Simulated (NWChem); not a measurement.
Molecule: AlH2OCl3; SMILES of its parts O.[Cl][Al]([Cl])[Cl]

```xyz
7

Al    -0.0015    -0.0649     0.0320
Cl    -0.0501    -2.1662     0.2143
Cl     1.8417     0.9298     0.4508
Cl    -1.7966     1.0145     0.4509
O      0.0081     0.3487    -1.9067
H     -0.7677     0.9313    -2.0669
H      0.8095     0.8956    -2.0667
```
Atoms are numbered in this order, from 1.

Computed with NWChem. All runs use the structure optimised with PBE-D3(BJ)/def2-SVP.

For level PBE/cc-pVDZ:

```
Quantity          Value
----------------  -----
orbital gap (eV)   5.84
dipole (D)         4.73
```

**Question.** How do the values read with level PBE/cc-pVTZ instead?

**Answer.** orbital gap (eV): 5.72
dipole (D): 4.57
